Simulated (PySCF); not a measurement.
A GIAO shielding run with PySCF (density fitting, non-relativistic, gas phase) on `CC(C)(CC#N)[SiH2]P`, C5H12NPSi:

```
$ OMP_NUM_THREADS=1 python probes_run.py task.json out

{"job": {"kind": "nmr", "xc": "PBE0", "basis": "pcSseg-1"}, "charge": 0, "multiplicity": 1}
C     -1.658838    -0.348913     0.939262
C     -0.522645    -0.218306    -0.070279
C     -0.775413    -1.149777    -1.254785
C     -0.480357     1.225037    -0.607075
C     -0.186946     2.174406     0.430326
N      0.052234     2.917192     1.267077
Si     1.162805    -0.656971     0.749804
P      2.714260     0.008401    -0.723783
H     -1.524290     0.346422     1.765419
H     -1.692209    -1.357340     1.345535
H     -2.621001    -0.139306     0.470177
H     -0.871735    -2.178266    -0.913940
H     -1.694567    -0.876582    -1.774165
H      0.047464    -1.102301    -1.968119
H     -1.441244     1.492435    -1.061221
H      0.296463     1.310377    -1.377115
H      1.245797    -2.114273     0.896599
H      1.264953    -0.038991     2.074519
H      2.901863     1.255750    -0.156274
H      3.778256    -0.538316    -0.034999
```

Hardware: 1 thread of an Arm Neoverse N1, shared host. The job also computes population analyses, field gradients.

Q: How large is the calculation?

A: 78 electrons, 210 basis functions and 1129 auxiliary functions.

Q: How long does it take, and how much memory does it need?

A: 71 s of wall time, with 14 SCF cycles and 5 response iterations; peak memory 0.97 GiB. Times on a shared host scatter by some tens of per cent.
